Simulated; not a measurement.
Two structures of CH$_{7}$NO$_{2}$Si, closed shell, reached by relaxing down either side of one saddle point (PBE0-D4/def2-TZVP). Energies are electronic, without zero-point energy. Basis: def2-TZVPP and def2-QZVPP; cores frozen in the correlated methods. Extrapolation: Hartree–Fock as exp(−7.88 √X), correlation as X^−2.97. First:

Si1  (-0.061, 0.308, -0.135)
N2  (1.255, 0.979, 0.718)
C3  (-0.457, -1.481, 0.166)
H4  (0.390, -2.118, -0.096)
O5  (-1.441, 1.094, 0.295)
O6  (0.384, 0.553, -1.703)
H7  (2.183, 0.949, 0.332)
H8  (1.260, 1.050, 1.720)
H9  (-0.694, -1.649, 1.219)
H10  (-1.324, -1.803, -0.418)
H11  (-1.391, 2.051, 0.272)
H12  (-0.103, 0.067, -2.369)
(Å)

Second:

Si1  (-0.309, 0.094, -0.236)
N2  (1.415, 0.367, 0.647)
C3  (-1.134, -1.368, 0.066)
H4  (2.047, -0.376, 0.370)
O5  (-0.853, 1.504, 0.441)
O6  (0.428, 0.339, -1.699)
H7  (1.830, 1.265, 0.409)
H8  (1.280, 0.319, 1.652)
H9  (-1.830, -1.478, 0.890)
H10  (-0.977, -2.255, -0.537)
H11  (-1.809, 1.578, 0.437)
H12  (-0.087, 0.011, -2.438)
(Å)

(1) Which bonds change from the first to the second?

(2) Give the saddle point's structure and its height above each. (An estimate is asked for; the value comes from the calculation.)

T1 diagnostic: at most 0.012.

Results:

(1) CH₇NO₂Si ([CH3][Si]([NH2])([OH])[OH]) → CH₄O₂Si ([CH2][Si]([OH])[OH]) + NH₃ (still joined by a long Si–N bond); bonds formed: N2–H4; bonds broken: C3–H4; bonds weakened to dative contacts: Si1–N2.

(2) By the calculation: 295.6 kJ/mol above the first and 70.1 kJ/mol above the second (CCSD(T) at an estimated basis limit (MP2 extrapolated from triple and quadruple zeta, plus CCSD(T) − MP2 in triple zeta)).
```xyz
12
angstrom
Si -0.4371 0.2487 -0.1807
N 1.2245 0.2922 0.7029
C -0.5180 -1.4934 0.1074
H 0.9720 -0.8668 0.5320
O -1.3469 1.4256 0.5074
O -0.0894 0.7569 -1.7077
H 2.0246 0.6280 0.1819
H 1.2680 0.6156 1.6623
H -0.8347 -1.7832 1.1133
H -0.9521 -2.1584 -0.6369
H -1.3540 2.2780 0.0670
H 0.0432 0.0569 -2.3489
```

Labels in which every atom is bracketed show which atoms are joined, not bond orders.

For scale, one of the runs: CCSD(T)/def2-TZVPP, 264 basis functions, launched by `dft run in.yaml --threads 8 --pin off --events-out ev --progress --plain --max-ram 19148MiB`. The run took 2 min on 8 CPU threads of an Arm Neoverse V1 (shared host), with 6.7 GiB of host memory at its peak.
